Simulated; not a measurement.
## A barrier at the coupled-cluster level

Start structure (CH₅BOS, singlet), relaxed at PBE0-D4/def2-TZVP:

B1  (-0.442, 0.141, -0.198)
S2  (-1.611, -0.834, 0.816)
O3  (-0.949, 0.950, -1.165)
H4  (-1.907, 0.943, -1.241)
C5  (1.108, 0.077, 0.007)
H6  (-0.692, -1.437, 1.583)
H7  (1.481, -0.941, -0.140)
H8  (1.629, 0.738, -0.688)
H9  (1.383, 0.364, 1.026)
(Å)

The step: CH₅BOS ([CH3][B]([OH])[SH]) → CH₃BO ([CH3][B][O]) + H₂S; bonds formed: S2–H4; bonds broken: B1–S2, O3–H4. Computed with an electronic-structure code (basis: def2-TZVPP and def2-QZVPP); correlated methods freeze the cores. Extrapolation: Hartree–Fock as exp(−7.88 √X), correlation as X^−2.97. Energies below are by CCSD(T) at an estimated basis limit (MP2 extrapolated from triple and quadruple zeta, plus CCSD(T) − MP2 in triple zeta).

Q: What are the electronic barrier and the energy of the step, from the start structure to the end structure? (Judge from chemistry; the value comes from the calculation.)

A: By the calculation: Barrier 2.088 eV; step energy 0.955 eV (uphill); reverse barrier, their difference, 1.133 eV. Barrier and step energy count from the start structure, the reverse barrier from the end structure.

The saddle point: One imaginary mode of 1326i cm⁻¹.
```
 pair  start (Å)  saddle (Å)  end (Å)
S2–H4       2.73        1.54     1.34
B1–S2       1.83        2.26     3.55
O3–H4       0.96        1.38     2.44
```

Zero-point energy (harmonic, PBE0-D4): ZPE is 1.787 eV at the start and 1.593 eV at the saddle, so the barrier goes from 2.088 to 1.893 eV.

The T1 diagnostic stays at or below 0.016.

Labels in which every atom is bracketed show which atoms are joined, not bond orders.

For scale, one of the runs: CCSD(T)/def2-TZVPP, 205 basis functions, launched by `dft run in.yaml --threads 4 --pin off --events-out ev --progress --plain --max-ram 9574MiB`. The run took 40 s on 4 CPU threads of an Arm Neoverse V2 (shared host), with 2.7 GiB of host memory at its peak.
